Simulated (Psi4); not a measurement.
Psi4 was given this input for tert-butanol as a triplet (its ground state is a singlet), with one C–H bond stretched to about twice its normal length and nothing relaxed:
```
memory 2 GB

molecule mol {
0 3
  C    -0.181300   -1.371700   -0.419200
  C    -0.102800    0.013400    0.233700
  C    -0.602900    1.082400   -0.745100
  C     1.330500    0.317200    0.667300
  O    -0.884300    0.036800    1.421200
  H     0.455500   -1.412800   -1.298400
  H     0.468900   -2.892700    0.991800
  H    -1.203700   -1.594500   -0.721700
  H    -0.576400    2.060000   -0.270400
  H     0.022900    1.105700   -1.632800
  H    -1.627600    0.873000   -1.049400
  H     1.996100    0.317600   -0.190600
  H     1.662900   -0.432400    1.379600
  H     1.367200    1.288900    1.151000
  H    -1.799800   -0.151300    1.188400
}

set basis sto-3g
set reference uks

energy('tpss')
print_variables()
```

Q: What is the computed <S^2> (Psi4 1.11 with TPSS/STO-3G)?

A: 2.003

Q: Give the number of basis functions at the level TPSS/STO-3G.

A: 35

Q: What total energy does TPSS/STO-3G give?

A: -230.5563 Eh

Q: What is the computed dipole moment (TPSS/STO-3G)?

A: 1.47 D

These values belong to the state on which the SCF converged, which isn't shown to be the lowest.

Q: Roughly what does it cost on one core?

A: about 20 core-seconds (a rough figure).
